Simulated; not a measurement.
The numbers below are computed, except where a source is named.
Rn4+, 82 electrons, occupied as [Hg] 6p1.5 6d0.5 (fractional occupations, a model configuration). Code: a radial shooting solver on a logarithmic mesh with Libxc functionals. Model: Dirac Kohn-Sham, LDA (Slater exchange, Perdew-Zunger correlation), spin-unpolarised, spherical densities, point nucleus; open shells fill j = l - 1/2 first.

X-ray form factor f0, the Fourier transform of the density (f0(0) = 82):

sin(theta)/lambda (1/angstrom)  f0 (electrons)
0.05                                    81.219
0.1                                     79.050
0.15                                    75.911
0.2                                     72.254
0.25                                    68.430
0.3                                     64.659
0.4                                     57.692
0.5                                     51.680
0.6                                     46.576
0.8                                     38.526
1                                       32.387
1.25                                    26.323
1.5                                     21.700
2                                       16.167

Cost: the calculation behind this took 0.25 s of wall time on one thread of Arm Neoverse N1. The host was shared with other jobs, which can slow a run.
